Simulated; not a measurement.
`[CH3][In]([SH])[SH]` and `[SH][In]([SH])[Br]` differ in one atom or group.

PBE0-D4/def2-TZVP geometries, multiplicity 1. Each molecule was computed in one conformer, which needn't be the lowest.

Elements past krypton have def2 core potentials. Scalar relativity is left out up to krypton.

| property | `[CH3][In]([SH])[SH]` |
| --- | --- |
| HOMO energy (PBE/def2-TZVPP) / eV | -6.04 |
| HOMO–LUMO gap (B3LYP/def2-TZVPP) / eV | 5.70 |
| HOMO energy (B3LYP/def2-TZVPP) / eV | -6.97 |
| LUMO energy (PBE/def2-TZVPP) / eV | -1.80 |
| HOMO–LUMO gap (PBE0/def2-TZVPP) / eV | 6.20 |
| zero-point energy (PBE0-D4/def2-TZVP) / kJ/mol | 141.5 |

(1) Give the same properties after the change, and the shifts. (Best estimate.)

Results:

(1) The program gave:
```csv
property,`[SH][In]([SH])[Br]`,shift
HOMO energy (PBE/def2-TZVPP) / eV,-6.62,-0.58
HOMO–LUMO gap (B3LYP/def2-TZVPP) / eV,5.16,-0.54
HOMO energy (B3LYP/def2-TZVPP) / eV,-7.57,-0.60
LUMO energy (PBE/def2-TZVPP) / eV,-2.96,-1.16
HOMO–LUMO gap (PBE0/def2-TZVPP) / eV,5.70,-0.50
zero-point energy (PBE0-D4/def2-TZVP) / kJ/mol,50.5,-91.0
```

With PBE0 the HOMO falls by 0.61 eV and the LUMO falls by 1.11 eV, so the gap narrows by about 0.50 eV. PBE moves the HOMO by -0.58 eV and ωB97M-V by -0.61 eV. The zero-point energy changes by -91.0 kJ/mol with -9 modes.

B3LYP here is the variant with VWN-RPA as its local correlation; programs differ in this.

Spin–orbit coupling is left out; it splits and shifts lone-pair levels of the heavy atoms by tenths of an eV.

Positive LUMOs are unbound, so they and the gaps depend on the basis.

Wall times of runs on species here (6 to 9 atoms): PBE0-D4/def2-TZVPP single point (2 runs), 3 to 3.8 s each; B97M-V/def2-TZVPP single point (2 runs), 6.5 to 10 s each; wB97M-V/def2-TZVPP single point (2 runs), 9.5 to 14 s each; PBE0-D4/def2-TZVP relaxation (2 runs), 23 to 27 s each; PBE0-D4/def2-TZVP vibrational analysis (2 runs), 1.8 to 2.8 min each. They ran on 4 threads of Intel Xeon Platinum 8375C (where recorded). Some hosts were shared, so the times are rough. The program was a development build.
